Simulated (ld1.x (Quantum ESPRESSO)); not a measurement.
Tb (Z = 65): PAW pseudisation with LDA (PZ), scalar-relativistic reference atom.

Input for ld1.x (Quantum ESPRESSO) 7.5:

```
&input
   title='Tb', zed=65., rel=1, dft='PZ', iswitch=3,
   config='[Xe] 4f9 5d0 6s2 6p0',
   nld=4, rlderiv=4.55, eminld=-4.0, emaxld=5.0, deld=0.02
 /
 &inputp
   pseudotype=3, lpaw=.true., tm=.true., lloc=-2, rcloc=3.05,
   nlcc=.false.,
   which_augfun='BESSEL', rmatch_augfun=1.05,
   file_pseudopw='Tb.UPF', file_wfcaegen='ae.wfc', file_wfcncgen='nc.wfc', file_beta='beta', file_chi='chi', file_wfcusgen='us.wfc'
 /
8
6S  1  0   2.00   0.00  3.30  4.20  0.0
6S  1  0   0.00   2.70  3.30  4.20  0.0
5P  2  1   6.00   0.00  2.15  2.95  0.0
6P  3  1   0.00   0.00  2.15  2.95  0.0
5D  3  2   0.00   0.00  2.60  3.15  0.0
5D  3  2   0.00   0.45  2.60  3.15  0.0
4F  4  3   9.00   0.00  1.10  1.15  0.0
4F  4  3   0.00   0.10  1.10  1.15  0.0
 &test
   configts(1)='4f9 5p6 5d0 6s2 6p0'
 /
```

Command:

```bash
ld1.x < Tb.in > Tb.out
```

The program printed (shortened: banner, matrices, multipoles, cross overlaps and the repeated all-electron block are left out):

```
[... start of the log left out ...]
       Zero norm: self consistency problem; state:  2 (l=  1, j=0.0)
       Zero norm: self consistency problem; state:  4 (l=  0, j=0.0)
       Zero norm: self consistency problem; state:  1 (l=  3, j=0.0)
       Zero norm: self consistency problem; state:  2 (l=  1, j=0.0)
       Zero norm: self consistency problem; state:  4 (l=  0, j=0.0)
       Zero norm: self consistency problem; state:  1 (l=  3, j=0.0)
       Zero norm: self consistency problem; state:  2 (l=  1, j=0.0)
       Zero norm: self consistency problem; state:  4 (l=  0, j=0.0)
       Zero norm: self consistency problem; state:  1 (l=  3, j=0.0)
       Zero norm: self consistency problem; state:  2 (l=  1, j=0.0)
       Zero norm: self consistency problem; state:  4 (l=  0, j=0.0)
       Zero norm: self consistency problem; state:  1 (l=  3, j=0.0)
       Zero norm: self consistency problem; state:  2 (l=  1, j=0.0)
       Zero norm: self consistency problem; state:  4 (l=  0, j=0.0)
       Zero norm: self consistency problem; state:  1 (l=  3, j=0.0)
       Zero norm: self consistency problem; state:  2 (l=  1, j=0.0)
       Zero norm: self consistency problem; state:  4 (l=  0, j=0.0)
       Zero norm: self consistency problem; state:  1 (l=  3, j=0.0)
       Zero norm: self consistency problem; state:  2 (l=  1, j=0.0)
       Zero norm: self consistency problem; state:  4 (l=  0, j=0.0)
       Zero norm: self consistency problem; state:  1 (l=  3, j=0.0)
       Zero norm: self consistency problem; state:  2 (l=  1, j=0.0)
       Zero norm: self consistency problem; state:  4 (l=  0, j=0.0)
       Zero norm: self consistency problem; state:  1 (l=  3, j=0.0)
       Zero norm: self consistency problem; state:  2 (l=  1, j=0.0)
       Zero norm: self consistency problem; state:  4 (l=  0, j=0.0)
       Zero norm: self consistency problem; state:  1 (l=  3, j=0.0)
       Zero norm: self consistency problem; state:  2 (l=  1, j=0.0)
       Zero norm: self consistency problem; state:  4 (l=  0, j=0.0)

 %%%%%%%%%%%%%%%%%%%%%%%%%%%%%%%%%%%%%%%%%%%%%%%%%%%%%%%%%%%%%%%%%%%%%%%%%%%%%%
     Error in routine run_pseudo (1):
     Errors in PS-KS equation
 %%%%%%%%%%%%%%%%%%%%%%%%%%%%%%%%%%%%%%%%%%%%%%%%%%%%%%%%%%%%%%%%%%%%%%%%%%%%%%

     stopping ...
```

The run stopped because the pseudo-atom solver did not find the valence states with the expected number of nodes, which is the usual sign of a ghost state.

The run took about 0.93 s on one core of a shared server CPU.
